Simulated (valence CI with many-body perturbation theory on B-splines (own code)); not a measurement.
## Hs⁹³⁺: calculated level list

Level of theory: relativistic CI+MBPT: five valence electrons over a frozen Dirac-Fock core [Ne], radial functions for each j: 9 s, 9 p, 8 d, 6 f, 3 g, 1 h, with the one-electron correlation potential Σ1 (screened to all orders), the two-electron term Σ2, the three-electron term Σ3, Breit, model QED; selected single and double excitations, second order for the rest, scaled by the run's own slope (own B-spline code, finite nucleus).

The last digits are not significant, and no measured levels were compared; by estimate large intervals hold to a few tenths of a per cent, small ones and those within an open d or f shell to about a per cent. Among the levels kept, up to 1300 cm⁻¹ of a level comes from second order outside the variational space, and about a tenth of that is noise between levels of different J, which matters for small intervals.

Levels 1 to 34 of 34, with energies above the lowest level, (3s^2 3p1/2^2 3p3/2) J=3/2. "Leading %" is the weight of the configuration and term that name the level; weights of strongly mixed levels are sums over their largest components and can fall short, so below about 35 % the name and the second component can differ from the true leading terms, or belong to a minority configuration. In the jj column 3d3/2^4 stands for four electrons in 3d with j = 3/2. Lifetimes count E1, E2, E3, M1 and M2 decay at the calculated energies, and are blank where another channel may lead or the interval is too uncertain; long ones can be off by a factor of two.

| No. | Configuration | Term | J | E (eV) | Leading % | g | Lifetime | Leading jj |
| --- | --- | --- | --- | --- | --- | --- | --- | --- |
| 1 | 3s2 3p3 | 2P° | 3/2 | 0.0 | 50 | 1.307 |  | 3s^2 3p1/2^2 3p3/2 (100 %) |
| 2 | 3s2 3p2 3d | 2D | 3/2 | 377.1 | 44 | 0.765 | 32.0 ps | 3s^2 3p1/2^2 3d3/2 (100 %) |
| 3 | 3s2 3p2 3d | 2D | 5/2 | 861.3 | 37 | 1.172 | 398 fs | 3s^2 3p1/2^2 3d5/2 (100 %) |
| 4 | 3s2 3p3 | 4S° | 3/2 | 2403.2 | 55 | 1.439 | 8.55 ps | 3s^2 3p1/2 3p3/2^2 (100 %) |
| 5 | 3s2 3p3 | 2D° | 5/2 | 2419.1 | 100 | 1.166 | 13.0 ps | 3s^2 3p1/2 3p3/2^2 (100 %) |
| 6 | 3s2 3p3 | 2P° | 1/2 | 2445.6 | 100 | 0.618 | 13.6 ps | 3s^2 3p1/2 3p3/2^2 (100 %) |
| 7 | 3s 3p4 | 4P | 5/2 | 2730.6 | 62 | 1.409 | 89.2 fs | 3s 3p1/2^2 3p3/2^2 (91 %) |
| 8 | 3s2 3p2 3d | 4F | 3/2 | 2760.9 | 25 | 1.062 | 111 fs | 3s^2 3p1/2 3p3/2 3d3/2 (65 %) |
| 9 | 3s2 3p2 3d | 4F | 5/2 | 2771.7 | 47 | 0.956 | 8.84 ps | 3s^2 3p1/2 3p3/2 3d3/2 (97 %) |
| 10 | 3s2 3p2 3d | 4D | 1/2 | 2774.2 | 43 | 0.936 | 100 fs | 3s^2 3p1/2 3p3/2 3d3/2 (62 %) |
| 11 | 3s2 3p2 3d | 4D | 1/2 | 2782.7 | 37 | 1.175 | 216 fs | 3s^2 3p1/2 3p3/2 3d3/2 (61 %) |
| 12 | 3s2 3p2 3d | 2D | 3/2 | 2784.5 | 23 | 0.948 | 76.8 fs | 3s^2 3p1/2 3p3/2 3d3/2 (74 %) |
| 13 | 3s2 3p2 3d | 2G | 7/2 | 2789.0 | 58 | 0.982 | 61.7 ps | 3s^2 3p1/2 3p3/2 3d3/2 (100 %) |
| 14 | 3s2 3p2 3d | 2D | 5/2 | 2846.3 | 37 | 1.121 | 8.30 fs | 3s^2 3p1/2 3p3/2 3d3/2 (95 %) |
| 15 | 3s2 3p2 3d | 2P | 1/2 | 2872.1 | 31 | 1.666 | 5.49 fs | 3s^2 3p1/2 3p3/2 3d3/2 (77 %) |
| 16 | 3s2 3p2 3d | 2D | 3/2 | 2880.5 | 22 | 1.179 | 3.65 fs | 3s^2 3p1/2 3p3/2 3d3/2 (61 %) |
| 17 | 3s 3p3 3d | 4D° | 5/2 | 3102.4 | 28 | 1.208 | 2.03 ps | 3s 3p1/2^2 3p3/2 3d3/2 (97 %) |
| 18 | 3s 3p3 3d | 4D° | 3/2 | 3104.8 | 29 | 1.173 | 408 fs | 3s 3p1/2^2 3p3/2 3d3/2 (96 %) |
| 19 | 3s 3p3 3d | 4P° | 1/2 | 3110.7 | 47 | 2.204 | 1.99 ps | 3s 3p1/2^2 3p3/2 3d3/2 (99 %) |
| 20 | 3s 3p3 3d | 2F° | 7/2 | 3121.1 | 28 | 1.181 | 3.16 ps | 3s 3p1/2^2 3p3/2 3d3/2 (99 %) |
| 21 | 3s 3p3 3d | 2D° | 3/2 | 3143.9 | 19 | 1.011 | 76.5 fs | 3s 3p1/2^2 3p3/2 3d3/2 (79 %) |
| 22 | 3s2 3p 3d2 | 4G° | 5/2 | 3144.6 | 32 | 0.786 | 162 fs | 3s^2 3p1/2 3d3/2^2 (65 %) |
| 23 | 3s 3p3 3d | 4D° | 1/2 | 3165.2 | 27 | 0.532 | 29.7 fs | 3s 3p1/2^2 3p3/2 3d3/2 (77 %) |
| 24 | 3s 3p3 3d | 2F° | 5/2 | 3190.5 | 20 | 0.865 | 7.20 fs | 3s 3p1/2^2 3p3/2 3d3/2 (67 %) |
| 25 | 3s2 3p2 3d | 4D | 7/2 | 3233.9 | 48 | 1.286 | 13.4 ps | 3s^2 3p1/2 3p3/2 3d5/2 (100 %) |
| 26 | 3s2 3p2 3d | 2G | 9/2 | 3252.1 | 66 | 1.155 | 118 ps | 3s^2 3p1/2 3p3/2 3d5/2 (100 %) |
| 27 | 3s2 3p 3d2 | 2P° | 1/2 | 3254.1 | 39 | 0.618 | 5.71 fs | 3s^2 3p1/2 3d3/2^2 (77 %) |
| 28 | 3s2 3p2 3d | 2P | 3/2 | 3256.7 | 48 | 1.296 | 476 fs | 3s^2 3p1/2 3p3/2 3d5/2 (100 %) |
| 29 | 3s2 3p2 3d | 2F | 5/2 | 3262.4 | 41 | 1.080 | 550 fs | 3s^2 3p1/2 3p3/2 3d5/2 (100 %) |
| 30 | 3s2 3p 3d2 | 2D° | 3/2 | 3265.1 | 33 | 0.805 | 3.72 fs | 3s^2 3p1/2 3d3/2^2 (76 %) |
| 31 | 3s2 3p2 3d | 4P | 5/2 | 3285.7 | 42 | 1.282 | 202 fs | 3s^2 3p1/2 3p3/2 3d5/2 (99 %) |
| 32 | 3s2 3p2 3d | 2F | 7/2 | 3292.8 | 70 | 1.120 | 235 fs | 3s^2 3p1/2 3p3/2 3d5/2 (100 %) |
| 33 | 3s2 3p2 3d | 2D | 3/2 | 3308.0 | 59 | 0.922 | 331 fs | 3s^2 3p1/2 3p3/2 3d5/2 (100 %) |
| 34 | 3s2 3p2 3d | 2P | 1/2 | 3311.2 | 54 | 1.213 | 266 fs | 3s^2 3p1/2 3p3/2 3d5/2 (99 %) |

The ionisation energy to 3s2 3p2 3P_0 of the next ion comes out as 14819 eV (NIST: 14800 ± 400 eV (theoretical)). All 34 levels together are meant to be complete up to 3417.1 eV.

The run behind this took 35 s of wall time on one thread of Arm Neoverse V1. The host was shared with other jobs, which can slow a run.
